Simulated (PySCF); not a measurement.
Species: Pd(AsH3)3(CO), CH₉As₃OPd (singlet state).
SMILES: `[O+]#[C-]->[Pd](<-[AsH3])(<-[AsH3])<-[AsH3]`

Method used: TDDFT CAM-B3LYP/def2-SVPD, vertical, gas phase, core orbitals frozen in the response, def2 core potentials past Kr in PySCF 2.14.0, density-fitted response routines. Geometry: PBE0-D3(BJ)/def2-SVP; no solvent, vibrations or thermal averaging. Spin–orbit coupling is left out.

```json
{"state": "S1", "E (eV)": "4.44", "λ (nm)": "279.0", "f": "0.0003", "|μ| (D)": "0.12", "main configurations (H = HOMO, L = LUMO)": "H→L (25%), H-1→L+1 (24%), H→L+1 (17%)"}
{"state": "S2", "E (eV)": "4.61", "λ (nm)": "268.9", "f": "0.0028", "|μ| (D)": "0.40", "main configurations (H = HOMO, L = LUMO)": "H-2→L+1 (44%), H→L+1 (14%), H-1→L (11%)"}
{"state": "S3", "E (eV)": "4.64", "λ (nm)": "267.5", "f": "0.0005", "|μ| (D)": "0.17", "main configurations (H = HOMO, L = LUMO)": "H-2→L (70%)"}
{"state": "S4", "E (eV)": "4.66", "λ (nm)": "265.8", "f": "0.095", "|μ| (D)": "2.32", "main configurations (H = HOMO, L = LUMO)": "H-1→L+1 (19%), H→L (18%), H-1→L (17%)"}
{"state": "S5", "E (eV)": "4.69", "λ (nm)": "264.5", "f": "0.094", "|μ| (D)": "2.30", "main configurations (H = HOMO, L = LUMO)": "H-2→L+1 (37%), H→L+1 (11%), H-1→L (11%)"}
{"state": "S6", "E (eV)": "4.99", "λ (nm)": "248.4", "f": "0.102", "|μ| (D)": "2.32", "main configurations (H = HOMO, L = LUMO)": "H-1→L (29%), H→L+1 (25%), H-1→L+1 (17%)"}
{"state": "S7", "E (eV)": "5.13", "λ (nm)": "241.7", "f": "0.079", "|μ| (D)": "2.02", "main configurations (H = HOMO, L = LUMO)": "H→L+2 (93%)"}
{"state": "S8", "E (eV)": "5.16", "λ (nm)": "240.3", "f": "0.080", "|μ| (D)": "2.03", "main configurations (H = HOMO, L = LUMO)": "H-1→L+2 (91%)"}
{"state": "S9", "E (eV)": "5.30", "λ (nm)": "234.0", "f": "0.0010", "|μ| (D)": "0.22", "main configurations (H = HOMO, L = LUMO)": "H-2→L+2 (91%)"}
{"state": "S10", "E (eV)": "5.36", "λ (nm)": "231.4", "f": "0.0036", "|μ| (D)": "0.42", "main configurations (H = HOMO, L = LUMO)": "H→L+3 (29%), H→L+4 (29%), H-1→L+4 (14%)"}
```

Triplets, Tamm–Dancoff:

| state | E (eV) | λ (nm) | main configurations (H = HOMO, L = LUMO) |
| --- | --- | --- | --- |
| T1 | 4.08 | 303.7 | H→L+1 (27%), H-1→L (19%), H→L (18%) |
| T2 | 4.16 | 297.9 | H-2→L (43%) |
| T3 | 4.17 | 297.2 | H-2→L+1 (62%), H-2→L+8 (11%), H-2→L+3 (9%) |
| T4 | 4.24 | 292.7 | H-1→L (26%), H-1→L+1 (20%), H→L+1 (19%) |

The lowest singlet lies at 4.44 eV (279 nm, ultraviolet) and is dark (f under 0.0005); its leading configuration is HOMO→LUMO (25%). The strongest level in the table is S6 at 4.99 eV (248 nm, f = 0.102). Löwdin shares by element: HOMO palladium 53%, arsenic 21% or more, carbon 6% (atoms not listed hold the other 20%); LUMO (one of a set within 0.03 eV) palladium 24%, arsenic 20% or more, carbon 10% (atoms not listed hold the other 46%). The listed states span 0.91 eV, and the widest gap between neighbours is 0.30 eV (S5 to S6). Orbital energies (eV): HOMO-3 -8.97, HOMO-2 -7.45, HOMO-1 -7.29, HOMO -7.26, LUMO 0.49, LUMO+1 0.50, LUMO+2 0.51. The vertical ionisation energy (ΔSCF) is 7.50 eV, 2.14 eV above S10. Singlets were solved by full linear response, triplets in the Tamm–Dancoff approximation.

Cost: the TDDFT CAM-B3LYP/def2-SVPD run behind this (15 atoms in its input) took 10 min of wall time on one thread of Arm Neoverse V1, with a peak memory of 1.7 GiB. The host was shared, so the time is rough.
